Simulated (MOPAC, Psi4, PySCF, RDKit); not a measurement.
Relaxed torsion scan: SMILES [SiH3]CCl (CH5ClSi). Scanned: dihedral H4–Si1–C2–Cl3; all other coordinates were relaxed at B3LYP-D3(BJ)/def2-SVP. Heavy atoms are numbered in the order of the SMILES [SiH3]CCl, hydrogens after them in the order of the atoms that carry them; the mirror image has the same energies with the sign of each dihedral reversed.

- PM7, restricted, heats of formation // B3LYP-D3(BJ)/def2-SVP (MOPAC)
- RHF/3-21G = restricted Hartree-Fock/3-21G // B3LYP-D3(BJ)/def2-SVP (PySCF 2.14.0)
- UFF // B3LYP-D3(BJ)/def2-SVP (RDKit)
- MP2/cc-pVTZ = DF-MP2 (frozen core)/cc-pVTZ // B3LYP-D3(BJ)/def2-SVP (Psi4)

Energies relative to the lowest point of each profile, in kJ/mol; the last columns give the difference from MP2:

```json
[
 {"φ / °": "0", "PM7": "7.49", "RHF/3-21G": "8.67", "UFF": "9.25", "MP2/cc-pVTZ": "10.47", "PM7 − MP2/cc-pVTZ": "-2.99", "RHF/3-21G − MP2/cc-pVTZ": "-1.80", "UFF − MP2/cc-pVTZ": "-1.22"},
 {"φ / °": "10", "PM7": "6.99", "RHF/3-21G": "8.12", "UFF": "8.53", "MP2/cc-pVTZ": "9.78", "PM7 − MP2/cc-pVTZ": "-2.79", "RHF/3-21G − MP2/cc-pVTZ": "-1.66", "UFF − MP2/cc-pVTZ": "-1.25"},
 {"φ / °": "20", "PM7": "5.59", "RHF/3-21G": "6.65", "UFF": "6.57", "MP2/cc-pVTZ": "7.88", "PM7 − MP2/cc-pVTZ": "-2.29", "RHF/3-21G − MP2/cc-pVTZ": "-1.23", "UFF − MP2/cc-pVTZ": "-1.30"},
 {"φ / °": "30", "PM7": "3.74", "RHF/3-21G": "4.53", "UFF": "4.15", "MP2/cc-pVTZ": "5.28", "PM7 − MP2/cc-pVTZ": "-1.54", "RHF/3-21G − MP2/cc-pVTZ": "-0.75", "UFF − MP2/cc-pVTZ": "-1.13"},
 {"φ / °": "40", "PM7": "1.88", "RHF/3-21G": "2.34", "UFF": "1.96", "MP2/cc-pVTZ": "2.66", "PM7 − MP2/cc-pVTZ": "-0.78", "RHF/3-21G − MP2/cc-pVTZ": "-0.32", "UFF − MP2/cc-pVTZ": "-0.71"},
 {"φ / °": "50", "PM7": "0.54", "RHF/3-21G": "0.66", "UFF": "0.51", "MP2/cc-pVTZ": "0.73", "PM7 − MP2/cc-pVTZ": "-0.20", "RHF/3-21G − MP2/cc-pVTZ": "-0.07", "UFF − MP2/cc-pVTZ": "-0.22"},
 {"φ / °": "60", "PM7": "0.00", "RHF/3-21G": "0.00", "UFF": "0.00", "MP2/cc-pVTZ": "0.00", "PM7 − MP2/cc-pVTZ": "0.00", "RHF/3-21G − MP2/cc-pVTZ": "0.00", "UFF − MP2/cc-pVTZ": "0.00"},
 {"φ / °": "70", "PM7": "0.43", "RHF/3-21G": "0.54", "UFF": "0.48", "MP2/cc-pVTZ": "0.66", "PM7 − MP2/cc-pVTZ": "-0.23", "RHF/3-21G − MP2/cc-pVTZ": "-0.12", "UFF − MP2/cc-pVTZ": "-0.18"},
 {"φ / °": "80", "PM7": "1.71", "RHF/3-21G": "2.11", "UFF": "1.90", "MP2/cc-pVTZ": "2.51", "PM7 − MP2/cc-pVTZ": "-0.80", "RHF/3-21G − MP2/cc-pVTZ": "-0.39", "UFF − MP2/cc-pVTZ": "-0.61"},
 {"φ / °": "90", "PM7": "3.56", "RHF/3-21G": "4.26", "UFF": "4.07", "MP2/cc-pVTZ": "5.06", "PM7 − MP2/cc-pVTZ": "-1.51", "RHF/3-21G − MP2/cc-pVTZ": "-0.80", "UFF − MP2/cc-pVTZ": "-0.99"},
 {"φ / °": "100", "PM7": "5.46", "RHF/3-21G": "6.39", "UFF": "6.49", "MP2/cc-pVTZ": "7.68", "PM7 − MP2/cc-pVTZ": "-2.22", "RHF/3-21G − MP2/cc-pVTZ": "-1.29", "UFF − MP2/cc-pVTZ": "-1.19"},
 {"φ / °": "110", "PM7": "6.92", "RHF/3-21G": "8.01", "UFF": "8.45", "MP2/cc-pVTZ": "9.67", "PM7 − MP2/cc-pVTZ": "-2.74", "RHF/3-21G − MP2/cc-pVTZ": "-1.66", "UFF − MP2/cc-pVTZ": "-1.22"}
]
```

PM7 is furthest from MP2/cc-pVTZ at 0 (-2.99 kJ/mol, below); its mean absolute difference over the points is 1.51 kJ/mol.

RHF/3-21G is furthest from MP2/cc-pVTZ at 0 (-1.80 kJ/mol, below); its mean absolute difference over the points is 0.84 kJ/mol.

UFF is furthest from MP2/cc-pVTZ at 20 (-1.30 kJ/mol, below); its mean absolute difference over the points is 0.84 kJ/mol.
